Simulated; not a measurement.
# Nudged elastic band run: F₂H₄SSi

The input (input.yaml):

```yaml
crystal:
  periodic: [false, false, false]
  atoms:
    - { symbol: Si, position_ang: [-0.923433, 0.587707, -0.796097] }
    - { symbol: H, position_ang: [-1.033156, -0.877828, -1.05482] }
    - { symbol: F, position_ang: [-1.606952, 1.382874, -2.076196] }
    - { symbol: F, position_ang: [0.685596, 1.004885, -0.78749] }
    - { symbol: H, position_ang: [-1.554595, 1.096821, 0.455471] }
    - { symbol: H, position_ang: [1.574146, -2.070949, 1.201188] }
    - { symbol: S, position_ang: [1.184693, -1.013913, 1.981087] }
    - { symbol: H, position_ang: [1.673699, -0.109596, 1.076855] }
basis:
  gaussian: { orbitals: cc-pVDZ }
hamiltonian:
  xc: blyp
neb:
  order_check: false
  images: 4
  f_tol: 0.05
  max_iterations: 60
  climbing: false
  final_atoms:
    - { symbol: Si, position_ang: [-0.29315683, 1.1239821, 0.15293038] }
    - { symbol: H, position_ang: [-0.43730356, -2.72242956, -1.12611162] }
    - { symbol: F, position_ang: [-0.27598959, -0.33244369, -0.63835844] }
    - { symbol: F, position_ang: [0.38314701, 2.18863782, -0.91535187] }
    - { symbol: H, position_ang: [-1.70030981, 1.51901462, 0.44080719] }
    - { symbol: H, position_ang: [-0.49375633, -3.47463597, -1.2702203] }
    - { symbol: S, position_ang: [0.82642846, 1.03021351, 1.99086421] }
    - { symbol: H, position_ang: [1.99093866, 0.66766218, 1.36543843] }
  initial_path:
    images:
      - { positions_ang: [[-0.923433, 0.587707, -0.796097], [-1.033156, -0.877828, -1.05482], [-1.606952, 1.382874, -2.076196], [0.685596, 1.004885, -0.78749], [-1.554595, 1.096821, 0.455471], [1.574146, -2.070949, 1.201188], [1.184693, -1.013913, 1.981087], [1.673699, -0.109596, 1.076855]] }
      - { positions_ang: [[-0.77391345, 0.59282626, -0.58171738], [-0.92115637, -1.03246497, -0.70727239], [-1.00462126, 0.95236402, -1.95078864], [0.39260377, 1.45348585, -0.56806621], [-1.65663305, 0.94925899, 0.43662557], [0.94341367, -1.83751228, 0.88155007], [1.17467657, -0.78116235, 1.70031171], [1.8456281, -0.29679453, 0.78935527]] }
      - { positions_ang: [[-0.6243939, 0.59794552, -0.36733775], [-0.80915673, -1.18710193, -0.35972478], [-0.40229051, 0.52185404, -1.82538129], [0.09961155, 1.9020867, -0.34864242], [-1.7586711, 0.80169699, 0.41778013], [0.31268135, -1.60407555, 0.56191213], [1.16466015, -0.54841169, 1.41953643], [2.0175572, -0.48399307, 0.50185555]] }
      - { positions_ang: [[-0.49833867, 0.70520054, -0.17753227], [-0.68998624, -1.55602225, -0.3739831], [-0.13609803, 0.1787905, -1.53781378], [0.03912175, 2.13883726, -0.3742148], [-1.78781406, 0.88613571, 0.41484737], [-0.10089912, -1.88481295, 0.06763048], [1.09300724, -0.13958639, 1.42149187], [2.08100513, -0.32854143, 0.55957223]] }
      - { positions_ang: [[-0.39574775, 0.91459132, -0.01230094], [-0.5636449, -2.1392259, -0.75004736], [-0.20604381, -0.0768266, -1.08808611], [0.21113438, 2.16373754, -0.64478334], [-1.74406194, 1.20257517, 0.42782728], [-0.29732773, -2.67972446, -0.60129491], [0.95971785, 0.44531356, 1.70617804], [2.0359719, 0.16956037, 0.96250533]] }
      - { positions_ang: [[-0.29315683, 1.1239821, 0.15293038], [-0.43730356, -2.72242956, -1.12611162], [-0.27598959, -0.33244369, -0.63835844], [0.38314701, 2.18863782, -0.91535187], [-1.70030981, 1.51901462, 0.44080719], [-0.49375633, -3.47463597, -1.2702203], [0.82642846, 1.03021351, 1.99086421], [1.99093866, 0.66766218, 1.36543843]] }
```

Launched with:

```bash
$ dft run input.yaml --threads 2 --pin off --max-ram 3072MiB --backend cpu --events-out ev --progress --plain --runs-dir out
```

Output, in part (warnings, iteration lines, the closing report on the highest movable image, with atoms numbered from 0):

```
NEB end point (image 0): max|allowed force component| = 2.064e-2 eV/Å (the criterion of neb.relax_end_points is 1.000e-2)
NEB end point (image 5): max|allowed force component| = 1.658e-2 eV/Å (the criterion of neb.relax_end_points is 1.000e-2)
NEB iter   1: max|band force component| = 1.276e1 eV/Å  barrier→ = 4.1172 eV  barrier← = 4.4125 eV  Δτ_max = 0.2000 Å  (150 SCF iters)
NEB iter   2: max|band force component| = 5.866e0 eV/Å  barrier→ = 2.3792 eV  barrier← = 2.6746 eV  Δτ_max = 0.2000 Å  (127 SCF iters)
NEB iter   3: max|band force component| = 2.944e0 eV/Å  barrier→ = 1.7657 eV  barrier← = 2.0610 eV  Δτ_max = 0.1965 Å  (125 SCF iters)
NEB iter   4: max|band force component| = 9.492e-1 eV/Å  barrier→ = 1.4661 eV  barrier← = 1.7615 eV  Δτ_max = 0.2000 Å  (125 SCF iters)
NEB iter   5: max|band force component| = 1.457e0 eV/Å  barrier→ = 1.2405 eV  barrier← = 1.5358 eV  Δτ_max = 0.1001 Å  (117 SCF iters)
NEB iter   6: max|band force component| = 6.655e-1 eV/Å  barrier→ = 1.0838 eV  barrier← = 1.3791 eV  Δτ_max = 0.2000 Å  (107 SCF iters)
NEB iter   7: max|band force component| = 7.118e-1 eV/Å  barrier→ = 0.8412 eV  barrier← = 1.1365 eV  Δτ_max = 0.0998 Å  (122 SCF iters)
NEB iter   8: max|band force component| = 4.867e-1 eV/Å  barrier→ = 0.6998 eV  barrier← = 0.9951 eV  Δτ_max = 0.1002 Å  (110 SCF iters)
NEB iter   9: max|band force component| = 4.156e-1 eV/Å  barrier→ = 0.5766 eV  barrier← = 0.8719 eV  Δτ_max = 0.1998 Å  (111 SCF iters)
NEB iter  10: max|band force component| = 3.476e-1 eV/Å  barrier→ = 0.3610 eV  barrier← = 0.6564 eV  Δτ_max = 0.1997 Å  (118 SCF iters)
NEB iter  11: max|band force component| = 3.508e-1 eV/Å  barrier→ = 0.1844 eV  barrier← = 0.4798 eV  Δτ_max = 0.1994 Å  (114 SCF iters)
NEB iter  12: max|band force component| = 2.918e-1 eV/Å  barrier→ = 0.1518 eV  barrier← = 0.4471 eV  Δτ_max = 0.1998 Å  (109 SCF iters)
NEB iter  13: max|band force component| = 2.231e-1 eV/Å  barrier→ = 0.1097 eV  barrier← = 0.4050 eV  Δτ_max = 0.1758 Å  (109 SCF iters)
NEB iter  14: max|band force component| = 1.748e-1 eV/Å  barrier→ = 0.0871 eV  barrier← = 0.3824 eV  Δτ_max = 0.2000 Å  (108 SCF iters)
NEB iter  15: max|band force component| = 1.341e-1 eV/Å  barrier→ = 0.0711 eV  barrier← = 0.3664 eV  Δτ_max = 0.1014 Å  (108 SCF iters)
NEB iter  16: max|band force component| = 1.205e-1 eV/Å  barrier→ = 0.0687 eV  barrier← = 0.3641 eV  Δτ_max = 0.0999 Å  (105 SCF iters)
NEB iter  17: max|band force component| = 7.294e-2 eV/Å  barrier→ = 0.0811 eV  barrier← = 0.3764 eV  Δτ_max = 0.0993 Å  (105 SCF iters)
NEB iter  18: max|band force component| = 4.447e-2 eV/Å  barrier→ = 0.0835 eV  barrier← = 0.3788 eV  Δτ_max = 0.0000 Å  (212 SCF iters)
Total energy: -24213.74765163 eV, -889.8388135297 hartree
Atom 0 at    -0.154892     0.840188    -0.377245 Å, force     0.306060     0.028653     0.042418 eV/Å
Atom 1 at    -1.180569    -1.647204     0.783700 Å, force     0.022971    -0.435542     0.132683 eV/Å
Atom 2 at     0.655944     1.356905    -1.717639 Å, force     0.034049     0.229710    -0.136951 eV/Å
Atom 3 at    -0.717288     2.097734     0.533367 Å, force     0.098067     0.043005    -0.015968 eV/Å
Atom 4 at    -1.385220     0.204589    -0.956418 Å, force     0.201756    -0.261209     0.287364 eV/Å
Atom 5 at    -0.490275    -1.904285     1.023885 Å, force    -0.513013     0.024694    -0.072244 eV/Å
Atom 6 at     1.385663    -0.109283     0.876069 Å, force    -0.177631     0.385413    -0.139441 eV/Å
Atom 7 at     1.886634    -0.838643    -0.165721 Å, force     0.027741    -0.014723    -0.097861 eV/Å
Dipole moment:    -0.028879    -0.375052    -0.087930 e Å
```

It converged. No image climbed, so the highest image needn't sit at the top of the path. A band with more images between the same ends climbed to 1.91 eV, so this one has probably stepped over the top. The orbitals stay closed-shell, which can raise the energy where a bond breaks towards radicals; this wasn't checked here.

Final band (atoms are numbered from 1 in the order of the input):

| image | path coordinate (Å) | energy (eV) | Si1–H2 (Å) | H6–S7 (Å) | Si1–S7 (Å) |
| --- | --- | --- | --- | --- | --- |
| 0 | 0.00 | 0.000 | 1.49 | 1.37 | 3.84 |
| 1 | 2.94 | 0.012 | 1.49 | 1.37 | 4.86 |
| 2 | 5.87 | 0.038 | 1.49 | 1.37 | 3.99 |
| 3 | 8.81 | 0.084 | 2.93 | 2.60 | 2.20 |
| 4 | 11.74 | -0.227 | 3.61 | 3.61 | 2.16 |
| 5 | 14.68 | -0.295 | 4.06 | 5.72 | 2.15 |

Run time: 55 s on 2 threads of AMD EPYC 9R14 (Zen 4) (shared host), peak memory 0.14 GiB.
